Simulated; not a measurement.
Species: Ra3+. Configuration: [Hg] 6p5. Method: Dirac Kohn-Sham, PBEsol, spin-unpolarised, spherical densities, finite nucleus; open shells fill j = l - 1/2 first; Fermi nuclear charge, rms radius 5.7211 fm; computed with a radial shooting solver on a logarithmic mesh with Libxc functionals.

Radial electron density D(r) = 4 pi r^2 rho(r):

r (bohr)  D(r) (e/bohr)
0.001859          40.48
0.0025            56.97
0.003361          77.10
0.004555          99.69
0.006124          119.6
0.008234          131.7
0.01107           132.0
0.01488           122.8
0.02001           117.6
0.0269            131.4
0.03617           158.7
0.04863           167.0
0.06538           144.2
0.0879            137.8
0.1182            160.5
0.1602            137.0
0.2153            96.93
0.2895            111.2
0.3893            94.66
0.5233            48.27
0.7036            33.95
0.946             23.82
1.272             12.02
1.71              6.821
2.299             3.149
3.091            0.7072
4.156           0.06114
5.587          0.001511

D(r) has 4 maxima, at r = 0.00959, 0.0449, 0.125, 0.314 bohr, and minima at 0.0192, 0.0792, 0.224 bohr, inside which lie 2.05, 10.94, 30.16 electrons.

The run behind this needed 0.17 s (wall time) on one thread (processor not recorded).
